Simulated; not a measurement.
`C/N=C(/O)F` + `[CH3][GeH2][SH]` → `C[S][GeH2][CH3]` + `N=C(O)F`  (substitution at a C–N bond)

Isolated molecules relaxed with PBE0-D4/def2-TZVP; ΔE leaves out vibrations. CBS: MP2 limit from def2 TZ/QZ plus the TZ coupled-cluster correction, frozen cores. DFT in def2-TZVPP. B3LYP here is the variant with VWN-RPA as its local correlation; programs differ in this. HSE06 is defined as in plane-wave codes. For Ge outer-core shells are correlated without core-valence functions, which leaves a few kJ/mol of doubt a bond. Scalar relativity is left out up to krypton. Each species was taken in one conformer, which may not be the lowest.

Q: Is it downhill or uphill in electronic energy at CCSD(T)/CBS, and by how much? (Estimate.)

A: The calculation gave: Downhill: ΔE = -16.9 kJ/mol.

Q: What do these levels give: revPBE-D4, B97M-V, B3LYP-D4, HSE06-D4, ωB97X-V, ωB97M-V, PBE, PBE0, BHLYP, RPA@PBE/def2-TZVPP, CCSD/def2-TZVPP, SCS-MP2/def2-QZVPP? (Best estimate.)

A: the program gave: revPBE-D4 -18.4, B97M-V -15.2, B3LYP-D4 -14.5, HSE06-D4 -15.6, ωB97X-V -13.9, ωB97M-V -16.0, PBE -13.8, PBE0 -13.4, BHLYP -9.8, RPA@PBE/def2-TZVPP -12.6, CCSD/def2-TZVPP -13.0, SCS-MP2/def2-QZVPP -16.1 kJ/mol.

Largest T1 diagnostic among the species: 0.013.

Leaving LDA and LC-ωPBE aside and taking each functional with its dispersion term where it has one, the values, not all of them listed here, spread over 7.1 kJ/mol, from revPBE-D4 to CAM-B3LYP-D4. LDA lies +5.3 kJ/mol from PBE without D4. At CCSD(T), def2-SVP lies +16.0 kJ/mol from the extrapolated value and def2-TZVPP +2.6 kJ/mol. In def2-TZVPP, CCSD(T) changes the Hartree–Fock value by −5.2 kJ/mol (the triples alone add −1.3 kJ/mol) and MP2 changes it by −8.4 kJ/mol.

Wall-clock times of runs on species here (6 to 12 atoms): PBE-D4/def2-TZVPP single point (4 runs), 1.2 to 2.1 s each; B3LYP-D4/def2-TZVPP single point (4 runs), 1.7 to 4 s each; wB97M-V/def2-TZVPP single point (4 runs), 4.6 to 9.5 s each; PBE0-D4/def2-TZVP vibrational analysis (4 runs), 36 to 91 s each. They ran on 2 to 4 threads of various AMD EPYC and Arm Neoverse processors (where recorded). Some hosts were shared, so the times are rough. The program was a development build.
